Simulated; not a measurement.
Problem. Valence configurations of Rf (all share [Rn]). Method: scalar-relativistic Kohn-Sham, PBE, spin-polarised, spherical densities, point nucleus; open shells are filled with parallel spins first (spin-orbit coupling, left out, can overturn this in heavy ions); computed with a radial shooting solver on a logarithmic mesh with Libxc functionals. Order these by energy: 5f12 6d2 7s2 7p2; 5f13 6d2 7s2 7p1; 5f13.5 6d2 7s2 7p0.5; 5f14 6d2.5 7s1 7p0.5; 5f14 6d2 7s2; 5f14 6d2 7s1 7p1; 5f14 6d2.5 7s1.5; 5f14 6d1 7s2 7p1; 5f13 6d3 7s2; 5f14 6d3 7s1.

Solution. From the lowest, in eV above it: 5f14 6d2 7s2 0.000; 5f14 6d2.5 7s1.5 1.278; 5f14 6d1 7s2 7p1 1.560; 5f14 6d3 7s1 2.336; 5f14 6d2.5 7s1 7p0.5 2.898; 5f14 6d2 7s1 7p1 3.669; 5f13.5 6d2 7s2 7p0.5 8.780; 5f13 6d3 7s2 16.551; 5f13 6d2 7s2 7p1 19.246; 5f12 6d2 7s2 7p2 45.464. NIST lists [Rn] 5f14 6d2 7s2 as the ground configuration; this level of theory agrees among the configurations tried. The energies are those of spherical high-spin densities, not of single terms.

Time and hardware: 10 timed runs behind this took 0.55 to 0.63 s of wall time each (median 0.6 s), on one thread (processor not recorded).
